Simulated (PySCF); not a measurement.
Ionisation energy of Np⁷³⁺ by level of theory

Np⁷³⁺ [Ar] 3d2 [3d3/2^2, M_J = 2] → Np⁷⁴⁺ [Ar] 3d1 [3d3/2^1, M_J = 3/2], as a difference of total energies. Calculation: PySCF 2.14, in an even-tempered Gaussian basis (15 s from 28 bohr⁻², ratio 2.8; 13 p from 36 bohr⁻², ratio 2.8; 8 d from 36 bohr⁻², ratio 2.8; 3 f from 110 bohr⁻², ratio 3); the two-component X2C-1e Hamiltonian. Correlated levels: [Ne] frozen; the 72 highest virtual spinors dropped. "Screened" scales the spin-orbit matrix elements by Boettger's factors to mimic the two-electron term; Breit and QED terms are absent.

```json
{"method": "GHF (spin-free)", "ionisation energy (eV)": "9150.1"}
{"method": "GMP2 (spin-free)", "ionisation energy (eV)": "9149.6"}
{"method": "GHF (screened spin-orbit)", "ionisation energy (eV)": "9275.5"}
{"method": "GMP2 (screened spin-orbit)", "ionisation energy (eV)": "9275.4"}
```

Breit and QED terms and the two-electron picture change are absent.

The spin-free rows relax to the high-spin LS determinant and lack the spin-orbit shift.

The labels give the starting determinants; with spin-orbit coupling the two ends relaxed to ⟨J²⟩ = 6.00, ⟨L²⟩ = 10.12, ⟨S²⟩ = 1.63 and ⟨J²⟩ = 3.75, ⟨L²⟩ = 6.17, ⟨S²⟩ = 0.92.

For comparison: 9270 ± 90 eV (theoretical estimate listed by NIST; NIST Atomic Spectra Database, ionization energies).
